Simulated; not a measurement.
## Counterpoise correction, worked out

The pair of Br⁻ (SMILES [Br-], atom 1) and CS2 (SMILES S=C=S, atoms 2–4), both closed shells, in one local arrangement (a lower one may exist), relaxed at PBE0-D4/def2-TZVPD:

```xyz
4
angstrom
Br 0.7121 -0.2445 -3.2878
S -0.4090 0.2930 -0.4313
C -0.2679 0.1016 1.0907
S -0.0351 -0.1502 2.6284
```

Basis: def2-TZVPPD; cores frozen in the correlated methods. Filled d shells of the heavier atoms are correlated. The def2 sets are not built for correlating such inner shells, so the correlated values are less sure here.

CCSD(T) total energies in eV:

| system | geometry | basis functions | energy |
| --- | --- | --- | --- |
| pair | pair | all | -92690.18735 |
| Br⁻ | as in the pair | all (partner as ghosts) | -70009.11539 |
| CS2 | as in the pair | all (partner as ghosts) | -22680.76919 |
| Br⁻ | as in the pair | its own | -70009.07907 |
| CS2 | as in the pair | its own | -22680.76220 |
| Br⁻ | free (PBE0-D4 minimum) | its own | -70009.07907 |
| CS2 | free (PBE0-D4 minimum) | its own | -22680.77648 |

(1) Work out the interaction energy with and without the counterpoise correction, the superposition error, and the binding energy from the relaxed fragments.

T1 diagnostic: at most 0.021.

Results:

(1) Without correction: -92690.18735 − (-70009.07907) − (-22680.76220) = -0.34608 eV.
With correction (each fragment in the whole basis): -92690.18735 − (-70009.11539) − (-22680.76919) = -0.30277 eV = -6.98 kcal/mol.
The superposition error is the difference, 0.04331 eV, 13 % of the uncorrected value: each fragment borrows its partner's functions.
Deformation from the free shapes: 0.00000 eV for Br⁻ and 0.01428 eV for CS2.
Binding energy from relaxed fragments: -0.30277 + 0.00000 + 0.01428 = -0.28849 eV = -6.65 kcal/mol (electronic, without zero-point energy; negative means bound). For comparison, the corrected interaction energy by CCSD(T) at an estimated basis limit (MP2 extrapolated from triple and quadruple zeta, plus CCSD(T) − MP2 in triple zeta) is -0.374 eV; triple zeta with the correction binds less.

For scale, one of the runs: CCSD(T)/def2-TZVPPD, 196 basis functions, launched by `dft run in.yaml --threads 4 --pin off --events-out ev --progress --plain --max-ram 9574MiB`. Time: 24 s of wall clock on 4 CPU threads of an Arm Neoverse V1; the host was shared. Peak host memory: 1.5 GiB.
